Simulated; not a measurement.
Reaction (cleavage of the B–Si bond): `B[Si](B)(C)[SiH3]` + `N[SiH3]` → `BN[SiH3]` + `B[SiH](C)[SiH3]`

Computed with an electronic-structure code on PBE0-D4/def2-TZVP structures; ΔE is electronic, products minus reactants. CBS: MP2 limit from def2 TZ/QZ plus the TZ coupled-cluster correction, frozen cores. This one scheme is used for every species. DFT in def2-TZVPP. B3LYP here is the variant with VWN-RPA as its local correlation; programs differ in this. Close contacts that the SMILES don't draw, and that count in the energies: H···B 1.31 Å in `B[Si](B)(C)[SiH3]`.

| level | ΔE (kcal/mol) |
| --- | --- |
| PBE0-D4 | -21.2 |
| B3LYP-D4 | -32.5 |
| CAM-B3LYP | -35.9 |
| HF/def2-SVP | -64.7 |

Task: What does CCSD(T)/CBS give? (Estimate.)

Result: Computed: -29.0 kcal/mol. The listed levels differ from it by 7.8, -3.5, -6.9, -35.7 kcal/mol.

Task: What do rigid-rotor, harmonic-oscillator terms from PBE0-D4/def2-TZVP frequencies (298.15 K, 1 bar) make of the CCSD(T)/CBS value? (Best estimate.)

Result: the program gave: ΔZPE = -1.5 kcal/mol, ΔH = -30.3 kcal/mol, ΔS = 21 J/(mol·K), ΔG = -31.8 kcal/mol.

Largest T1 diagnostic among the species: 0.013.

In def2-TZVPP, CCSD(T) changes the Hartree–Fock value by +31.4 kcal/mol (the triples alone add +5.0 kcal/mol) and MP2 changes it by +35.8 kcal/mol. From r2SCAN to r2SCAN0 (25 % exact exchange), in def2-TZVPP and without D4, ΔE moves by −2.9 kcal/mol.

CCSD(T)/CBS has its own doubt, a few kJ/mol and more with outer-core shells, so smaller differences from it don't rank the levels.

Wall-clock times of runs on species here (7 to 15 atoms): CCSD(T)/def2-SVP single point (4 runs), 0.3 to 3.8 s each; B3LYP-D4/def2-TZVPP single point (4 runs), 0.85 to 8 s each; PBE0-D4/def2-TZVP relaxation (4 runs), 4 to 53 s each; PBE0-D4/def2-TZVP vibrational analysis (4 runs), 15 s to 3.2 min each. They ran on 4 threads of Arm Neoverse V1 or Arm Neoverse V2 (where recorded). Some hosts were shared, and the program was a development build.
